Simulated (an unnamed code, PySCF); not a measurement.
Stretching the Al1–H2 bond in CH5AlO (SMILES C[O][AlH2]) (multiplicity 1 held, fragments rigid). Energies count from the point at 1.571 Å.
Geometry at that point (charge 0, multiplicity 1):
| atom | x (Å) | y (Å) | z (Å) |
|---|---|---|---|
| Al | -0.4845 | 0.8978 | 0.6260 |
| H | -0.4527 | 1.2177 | 2.1639 |
| H | -1.2211 | 1.7731 | -0.4631 |
| O | 0.3397 | -0.4921 | 0.1337 |
| C | 0.5615 | -1.1306 | -1.1007 |
| H | 0.0882 | -0.6005 | -1.9355 |
| H | 1.6351 | -1.1935 | -1.2991 |
| H | 0.1620 | -2.1481 | -1.0701 |

Restricted levels (R-, RO-) in cc, def2 and unpolarised 6-31G sets keep to the state of the molecule at rest. U- levels take the lowest unrestricted solution at each point, which mixes spins at long bonds. Active spaces are followed from a long bond inwards. Curves can end on different states.

Frozen-core correlation. Rows in 3-21G, 6-31G* carry no dispersion term and start afresh at each structure (6-31G* with six Cartesian d functions). MP2/6-31G* freezes PySCF's default core.

Codes used: unnamed code (Gaussian orbitals); PySCF for 3-21G rows, 6-31G* rows. Each number belongs to the level named beside it.

```json
[
 {"level": "R-HF/3-21G", "energy at R = 5.028 Å (kJ/mol)": "693.3"},
 {"level": "R-PBE/cc-pV(T+d)Z", "energy at R = 5.028 Å (kJ/mol)": "455.1"},
 {"level": "U-PBE/cc-pV(T+d)Z", "energy at R = 5.028 Å (kJ/mol)": "…"},
 {"level": "R-r2SCAN/cc-pV(T+d)Z", "energy at R = 5.028 Å (kJ/mol)": "493.0"},
 {"level": "R-B3LYP/cc-pV(T+d)Z", "energy at R = 5.028 Å (kJ/mol)": "501.8"},
 {"level": "R-MP2/6-31G*", "energy at R = 5.028 Å (kJ/mol)": "…"},
 {"level": "R-CCSD/cc-pV(T+d)Z", "energy at R = 5.028 Å (kJ/mol)": "398.0"},
 {"level": "U-CCSD/cc-pV(T+d)Z", "energy at R = 5.028 Å (kJ/mol)": "369.6"},
 {"level": "FIC-MRCISD+Q on CASSCF(2,2)/cc-pV(T+d)Z", "energy at R = 5.028 Å (kJ/mol)": "369.4"}
]
```

At 5.028 Å R-CCSD (398.0 kJ/mol) ends too high, above U-CCSD (369.6) and FIC-MRCISD+Q (369.4): this is a failure of coupled cluster on a closed-shell reference at a broken bond, not the bond's true energy.

### Question
Complete the blanks.

### Answer

- U-PBE/cc-pV(T+d)Z, energy at R = 5.028 Å (kJ/mol): 347.4
- R-MP2/6-31G*, energy at R = 5.028 Å (kJ/mol): 473.7

Doubts at one or more of the structures used: a restricted determinant that unrestricted orbitals would lower (R-HF/3-21G, R-PBE/cc-pV(T+d)Z, R-r2SCAN/cc-pV(T+d)Z, R-B3LYP/cc-pV(T+d)Z, R-MP2/6-31G*, R-CCSD/cc-pV(T+d)Z); a spin-contaminated determinant (U-PBE/cc-pV(T+d)Z, U-CCSD/cc-pV(T+d)Z); other coupled-cluster roots lie near (R-CCSD/cc-pV(T+d)Z); T1 above 0.05 (R-CCSD/cc-pV(T+d)Z).

The unnamed code is a first-principles code.
